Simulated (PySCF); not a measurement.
Delta-SCF ions had no search for a lower state. Excitations are Tamm–Dancoff values on a coarser integration grid. The basis has no diffuse functions, so Rydberg states are missing or too high.

C₂H₇B, SMILES `CBC` (charge 0, multiplicity 1)

Calculation: PBE-D3(BJ)/def2-TZVP (PySCF).

```json
{
  "HOMO": "-7.24 eV",
  "dipole_moment": "0.46 D",
  "HOMO–LUMO gap": "5.61 eV",
  "LUMO": "-1.63 eV",
  "S1 excitation (TDA)": "5.76 eV",
  "S1 oscillator strength": "0.002",
  "T1 excitation (TDA)": "5.17 eV",
  "S1–T1 gap (TDA)": "0.60 eV",
  "vertical ionisation energy (Delta-SCF)": "10.68 eV",
  "total_energy": "-105.1436 Ha",
  "cost": "very roughly 90 core-seconds"
}
```

```xyz
10

C     -1.3827     0.1043    -0.0263
B      0.0603     0.0249     0.5651
C      1.3465    -0.1181    -0.3088
H     -2.0474     0.7950     0.5144
H     -1.8267    -0.8993     0.1392
H     -1.4381     0.3003    -1.1071
H      0.1893     0.0764     1.7678
H      1.8128     0.8890    -0.3195
H      2.1122    -0.7737     0.1333
H      1.1739    -0.3989    -1.3581
```
